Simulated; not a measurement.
All-electron atom: U XXXIV in [Kr] 4d10 4f13. All-electron calculation, Dirac Kohn-Sham, LB94 model potential, spin-unpolarised, spherical densities, finite nucleus; open shells fill j = l - 1/2 first; Fermi nuclear charge, rms radius 5.8571 fm. Program: a radial shooting solver on a logarithmic mesh with Libxc functionals.

Unscreened Slater integrals over Kohn-Sham orbitals (cm^-1). Large and small components are both included. Empty in this configuration: 5s1/2.

| integral | value |
|---|---|
| F0(4f7/2,4f7/2) | 588130 |
| F2(4f7/2,4f7/2) | 307380 |
| F4(4f7/2,4f7/2) | 199470 |
| F6(4f7/2,4f7/2) | 145570 |
| F0(4f7/2,4f5/2) | 592120 |
| F2(4f7/2,4f5/2) | 308930 |
| F4(4f7/2,4f5/2) | 200360 |
| G2(4f7/2,4f5/2) | 305960 |
| G4(4f7/2,4f5/2) | 198520 |
| G6(4f7/2,4f5/2) | 144860 |
| F0(4f7/2,4d5/2) | 568690 |
| F2(4f7/2,4d5/2) | 283310 |
| F4(4f7/2,4d5/2) | 183750 |
| G1(4f7/2,4d5/2) | 302860 |
| G3(4f7/2,4d5/2) | 204150 |
| G5(4f7/2,4d5/2) | 148510 |
| F0(4f7/2,4d3/2) | 577510 |
| F2(4f7/2,4d3/2) | 288900 |
| G3(4f7/2,4d3/2) | 209680 |
| G5(4f7/2,4d3/2) | 152100 |
| F0(4f7/2,5s1/2) | 393000 |
| G3(4f7/2,5s1/2) | 46651 |
| F0(4f5/2,4f5/2) | 596210 |
| F2(4f5/2,4f5/2) | 310630 |
| F4(4f5/2,4f5/2) | 201360 |
| F0(4f5/2,4d5/2) | 572170 |
| F2(4f5/2,4d5/2) | 283540 |
| F4(4f5/2,4d5/2) | 183420 |
| G1(4f5/2,4d5/2) | 299980 |
| G3(4f5/2,4d5/2) | 202340 |
| G5(4f5/2,4d5/2) | 147220 |
| F0(4f5/2,4d3/2) | 581190 |
| F2(4f5/2,4d3/2) | 289360 |
| G1(4f5/2,4d3/2) | 313690 |
| G3(4f5/2,4d3/2) | 210190 |
| F0(4f5/2,5s1/2) | 394130 |
| G3(4f5/2,5s1/2) | 45697 |
| F0(4d5/2,4d5/2) | 559250 |
| F2(4d5/2,4d5/2) | 285340 |
| F4(4d5/2,4d5/2) | 193070 |
| F0(4d5/2,4d3/2) | 567210 |
| F2(4d5/2,4d3/2) | 288430 |
| G2(4d5/2,4d3/2) | 286320 |
| G4(4d5/2,4d3/2) | 193790 |
| F0(4d5/2,5s1/2) | 390000 |
| G2(4d5/2,5s1/2) | 48835 |
| F0(4d3/2,4d3/2) | 575670 |
| F2(4d3/2,4d3/2) | 292320 |
| F0(4d3/2,5s1/2) | 392440 |
| G2(4d3/2,5s1/2) | 46205 |
| F0(5s1/2,5s1/2) | 329220 |

Run time: the run behind this needed 0.27 s on one thread (processor not recorded).
